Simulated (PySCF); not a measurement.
chloro(fluoromethyl)silane (CH4ClFSi), SMILES C(F)[SiH2]Cl. Atoms are numbered in the order given.

```xyz
8

F      1.9571    -0.2231     0.7951
C      1.3016    -0.8718    -0.2399
Si    -0.5679    -0.6934    -0.0227
Cl    -1.0860     1.2917    -0.2482
H      1.6295    -0.4431    -1.2039
H      1.5880    -1.9404    -0.2375
H     -0.9704    -1.1369     1.3347
H     -1.2567    -1.4912    -1.0726
```

Coordinates come from a ωB97X-D3(BJ)/def2-SVP optimisation. The values are those of a single conformer.

These are r2SCAN/def2-TZVP (PySCF) values and carry that method's errors.

ESP charges are fitted to the potential on shells at 1.4 to 2.0 van der Waals radii. Atomic charges (e):

```json
[
 {"atom": "F1", "IAO": "-0.32", "meta-Löwdin": "-0.31", "Mulliken": "-0.23", "ESP fit": "(withheld)"},
 {"atom": "C2", "IAO": "-0.25", "meta-Löwdin": "-0.16", "Mulliken": "-0.06", "ESP fit": "(withheld)"},
 {"atom": "Si3", "IAO": "0.83", "meta-Löwdin": "0.70", "Mulliken": "0.40", "ESP fit": "0.21"},
 {"atom": "Cl4", "IAO": "-0.32", "meta-Löwdin": "-0.29", "Mulliken": "-0.26", "ESP fit": "-0.13"},
 {"atom": "H5", "IAO": "0.16", "meta-Löwdin": "0.13", "Mulliken": "0.11", "ESP fit": "(withheld)"},
 {"atom": "H6", "IAO": "0.15", "meta-Löwdin": "0.13", "Mulliken": "0.10", "ESP fit": "(withheld)"},
 {"atom": "H7", "IAO": "-0.12", "meta-Löwdin": "-0.09", "Mulliken": "-0.02", "ESP fit": "-0.01"},
 {"atom": "H8", "IAO": "-0.13", "meta-Löwdin": "-0.10", "Mulliken": "-0.03", "ESP fit": "-0.05"}
]
```

**Question.** What belongs in the gaps? (An estimate is asked for; the answer gives what the named calculation found.)

**Answer.** 
- F1, ESP fit: -0.20
- C2, ESP fit: -0.02
- H5, ESP fit: 0.09
- H6, ESP fit: 0.10

Computed Mayer and Wiberg (Löwdin basis) orders of the bonds:
```json
[
 {"bond": "F1–C2", "Mayer": "0.95", "Wiberg": "1.66"},
 {"bond": "C2–Si3", "Mayer": "0.98", "Wiberg": "1.18"},
 {"bond": "Si3–Cl4", "Mayer": "1.14", "Wiberg": "1.84"},
 {"bond": "C2–H5", "Mayer": "0.94", "Wiberg": "0.89"},
 {"bond": "C2–H6", "Mayer": "0.94", "Wiberg": "0.89"},
 {"bond": "Si3–H7", "Mayer": "0.94", "Wiberg": "0.94"},
 {"bond": "Si3–H8", "Mayer": "0.93", "Wiberg": "0.93"}
]
```
